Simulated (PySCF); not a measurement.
PySCF input (M06-2X/def2-TZVPD):

```python
from pyscf import gto, scf, dft

mol = gto.M(
    atom='''
    C     1.59951538    0.15149275   -0.15366794
    C     0.25502399    0.08284761    0.01213456
    C    -0.90220123    0.56822586    0.49468196
    C    -0.99828104   -0.69723888   -0.28027633
    H     2.13384734   -0.60624271   -0.70954776
    H     2.16889767    0.96951352    0.26855711
    H    -1.43781327    1.31903454    1.04643692
    H    -1.17571018   -1.63546410    0.24500137
    H    -1.41356413   -0.67880528   -1.28768116
    ''',
    basis='def2-tzvpd',
    charge=0,
    spin=1,
    verbose=4,
)

mf = dft.UKS(mol, xc='m062x').density_fit(auxbasis='def2-universal-jkfit')
mf.grids.level = 4
mf.conv_tol = 1e-9
mf.max_cycle = 100
mf.max_memory = 1500
mf.kernel()
if not mf.converged:
    mf = mf.newton()
    mf.kernel(mf.make_rdm1())
for _ in range(2):
    mo, _, stable, _ = mf.stability(return_status=True)
    if stable:
        break
    mf.kernel(mf.make_rdm1(mo, mf.mo_occ))
mf.analyze()
```

End of the output:

```
Extra cycle  E= -155.279192528863  delta_E= -1.03e-11  |g|= 2.41e-06  |ddm|= 1.82e-05
converged SCF energy = -155.279192528863  <S^2> = 0.77891095  2S+1 = 2.028705
uhf_internal: lowest eigs of H = [0.16862136 0.29809986 0.33830014]
<class 'pyscf.df.df_jk.DFUKS'> wavefunction is stable in the internal stability analysis
**** SCF Summaries ****
Total Energy =                        -155.279192528862637
Nuclear Repulsion Energy =             102.251808831828185
One-electron Energy =                 -409.555907299735793
Two-electron Energy =                  152.024905939044970
Two-electron Coulomb Energy =          175.477700383511973
DFT Exchange-Correlation Energy =      -23.452794444466988
HOMO-LUMO gap [eV] =                     5.186385435424909
**** MO energy ****
                             alpha | beta                alpha | beta
MO #1   energy= -10.5626404268371  | -10.5585294117675  occ= 1 | 1
MO #2   energy= -10.5555447339903  | -10.5571275091794  occ= 1 | 1
MO #3   energy= -10.5482906850936  | -10.5486536090305  occ= 1 | 1
MO #4   energy= -10.5479106188112  | -10.5443577461244  occ= 1 | 1
MO #5   energy= -0.980566536945943 | -0.970823334510015 occ= 1 | 1
MO #6   energy= -0.819634168228173 | -0.802169035529584 occ= 1 | 1
MO #7   energy= -0.68698199505371  | -0.675105973961227 occ= 1 | 1
MO #8   energy= -0.620573213498115 | -0.610130138560862 occ= 1 | 1
MO #9   energy= -0.551974007725423 | -0.54442108196239  occ= 1 | 1
MO #10  energy= -0.523088962424425 | -0.509609760836476 occ= 1 | 1
MO #11  energy= -0.513798299171785 | -0.506188333893679 occ= 1 | 1
MO #12  energy= -0.399632984075929 | -0.387547482852231 occ= 1 | 1
MO #13  energy= -0.362643680603559 | -0.356149167227453 occ= 1 | 1
MO #14  energy= -0.355973131725203 | -0.327241859017626 occ= 1 | 1
MO #15  energy= -0.251481277705743 | -0.0608851268293051 occ= 1 | 0
MO #16  energy= 0.0236798727557147 | 0.0187492008301875 occ= 0 | 0
MO #17  energy= 0.0432042635966302 | 0.0394833036461807 occ= 0 | 0
MO #18  energy= 0.0449887322747042 | 0.0433427595384623 occ= 0 | 0
MO #19  energy= 0.069180151786706  | 0.0692089648253036 occ= 0 | 0
MO #20  energy= 0.0717369806299876 | 0.0783979436827605 occ= 0 | 0
MO #21  energy= 0.0894720433058993 | 0.087296286705031  occ= 0 | 0
MO #22  energy= 0.110575650293477  | 0.10795633990521   occ= 0 | 0
MO #23  energy= 0.116606689491669  | 0.11172102178377   occ= 0 | 0
MO #24  energy= 0.137532050295788  | 0.136211192410659  occ= 0 | 0
MO #25  energy= 0.148717461229592  | 0.14676555502663   occ= 0 | 0
MO #26  energy= 0.162425939289212  | 0.147681004300555  occ= 0 | 0
MO #27  energy= 0.164087762832012  | 0.156514508243089  occ= 0 | 0
MO #28  energy= 0.182186156734234  | 0.180926601876257  occ= 0 | 0
MO #29  energy= 0.182514772092186  | 0.183139757322486  occ= 0 | 0
MO #30  energy= 0.203971831543399  | 0.189886786696591  occ= 0 | 0
MO #31  energy= 0.205260399738093  | 0.201546907090956  occ= 0 | 0
MO #32  energy= 0.226706999318771  | 0.221677983677668  occ= 0 | 0
MO #33  energy= 0.226730647320744  | 0.225369906382331  occ= 0 | 0
MO #34  energy= 0.238579109882965  | 0.235137606675678  occ= 0 | 0
MO #35  energy= 0.245419307997901  | 0.243715486482716  occ= 0 | 0
MO #36  energy= 0.253508739244884  | 0.248461612625433  occ= 0 | 0
MO #37  energy= 0.266282261760629  | 0.259624786079607  occ= 0 | 0
MO #38  energy= 0.268688567518813  | 0.267906957105497  occ= 0 | 0
MO #39  energy= 0.275820439406711  | 0.274024043625119  occ= 0 | 0
MO #40  energy= 0.287873508129286  | 0.277272402011321  occ= 0 | 0
MO #41  energy= 0.292970026291966  | 0.284079574631991  occ= 0 | 0
MO #42  energy= 0.314114229074035  | 0.309131394286825  occ= 0 | 0
MO #43  energy= 0.329745875105261  | 0.316803614009259  occ= 0 | 0
MO #44  energy= 0.333046796094802  | 0.320501110111921  occ= 0 | 0
MO #45  energy= 0.338910180869539  | 0.330935084988553  occ= 0 | 0
MO #46  energy= 0.338972007446932  | 0.334345139505048  occ= 0 | 0
MO #47  energy= 0.343332874635072  | 0.340133022949932  occ= 0 | 0
MO #48  energy= 0.350671387813082  | 0.347509281802782  occ= 0 | 0
MO #49  energy= 0.366509336572927  | 0.347944539256558  occ= 0 | 0
MO #50  energy= 0.367982663682372  | 0.362444051516372  occ= 0 | 0
MO #51  energy= 0.37512050830854   | 0.372183558061179  occ= 0 | 0
MO #52  energy= 0.398052453486552  | 0.389324809984206  occ= 0 | 0
MO #53  energy= 0.403222384869811  | 0.390602336219022  occ= 0 | 0
MO #54  energy= 0.40629522926765   | 0.398641365774749  occ= 0 | 0
MO #55  energy= 0.41166309516351   | 0.399465479793074  occ= 0 | 0
MO #56  energy= 0.420593972609385  | 0.416933876800776  occ= 0 | 0
MO #57  energy= 0.431163278849521  | 0.42968403626147   occ= 0 | 0
MO #58  energy= 0.451308399099422  | 0.443585710609454  occ= 0 | 0
MO #59  energy= 0.454975460451141  | 0.447142505796755  occ= 0 | 0
MO #60  energy= 0.473050171048065  | 0.464783305285793  occ= 0 | 0
MO #61  energy= 0.476960765796876  | 0.467657413244672  occ= 0 | 0
MO #62  energy= 0.504794181266144  | 0.502128661108973  occ= 0 | 0
MO #63  energy= 0.510871826220187  | 0.504880368694648  occ= 0 | 0
MO #64  energy= 0.543560256234325  | 0.530691883981467  occ= 0 | 0
MO #65  energy= 0.546941305431895  | 0.534863678145107  occ= 0 | 0
MO #66  energy= 0.554965701145077  | 0.552210042826658  occ= 0 | 0
MO #67  energy= 0.567106297537126  | 0.561910599498839  occ= 0 | 0
MO #68  energy= 0.613644320900419  | 0.599171048140119  occ= 0 | 0
MO #69  energy= 0.615502692676284  | 0.599262245150574  occ= 0 | 0
MO #70  energy= 0.634269306943682  | 0.624819794992791  occ= 0 | 0
MO #71  energy= 0.641400261506501  | 0.633383776681331  occ= 0 | 0
MO #72  energy= 0.644690531775134  | 0.645819582272048  occ= 0 | 0
MO #73  energy= 0.656357129371198  | 0.649918188997466  occ= 0 | 0
MO #74  energy= 0.669733832193229  | 0.664704632833769  occ= 0 | 0
MO #75  energy= 0.689705950494988  | 0.67945533235949   occ= 0 | 0
MO #76  energy= 0.719775632361684  | 0.718537798817845  occ= 0 | 0
MO #77  energy= 0.722236541804656  | 0.719282272310261  occ= 0 | 0
MO #78  energy= 0.731064066613836  | 0.730240565287462  occ= 0 | 0
MO #79  energy= 0.754112596766842  | 0.751121936397768  occ= 0 | 0
MO #80  energy= 0.767262114019685  | 0.762042928203983  occ= 0 | 0
MO #81  energy= 0.783351045450762  | 0.76940460105266   occ= 0 | 0
MO #82  energy= 0.797067229788817  | 0.791287835165389  occ= 0 | 0
MO #83  energy= 0.809787646212648  | 0.802531392623323  occ= 0 | 0
MO #84  energy= 0.861163623410835  | 0.857943353328186  occ= 0 | 0
MO #85  energy= 0.863628845042981  | 0.860616866736346  occ= 0 | 0
MO #86  energy= 0.883650107357477  | 0.881990188424554  occ= 0 | 0
MO #87  energy= 0.941244576881637  | 0.942431452932464  occ= 0 | 0
MO #88  energy= 0.988300121653324  | 0.98212934466351   occ= 0 | 0
MO #89  energy= 0.991244064599687  | 0.98812202615564   occ= 0 | 0
MO #90  energy= 1.06722728409462   | 1.06801742782177   occ= 0 | 0
MO #91  energy= 1.08717018820332   | 1.08953536421426   occ= 0 | 0
MO #92  energy= 1.09646378083324   | 1.09722847902689   occ= 0 | 0
MO #93  energy= 1.158334788295     | 1.15873769471335   occ= 0 | 0
MO #94  energy= 1.16639333586936   | 1.16922795533155   occ= 0 | 0
MO #95  energy= 1.20218252625135   | 1.20296481131723   occ= 0 | 0
MO #96  energy= 1.23211449721428   | 1.23073228908957   occ= 0 | 0
MO #97  energy= 1.24108995137371   | 1.24020468027116   occ= 0 | 0
MO #98  energy= 1.24650592094269   | 1.24692867361222   occ= 0 | 0
MO #99  energy= 1.33321413307511   | 1.33400808332229   occ= 0 | 0
MO #100 energy= 1.37114155958001   | 1.37133137931376   occ= 0 | 0
MO #101 energy= 1.39791751885644   | 1.40357659588519   occ= 0 | 0
MO #102 energy= 1.41340960641078   | 1.41247888395921   occ= 0 | 0
MO #103 energy= 1.47755980615981   | 1.48319532052657   occ= 0 | 0
MO #104 energy= 1.57688367112499   | 1.57027530666175   occ= 0 | 0
[...]
```

It need not be the lowest isomer of its formula.
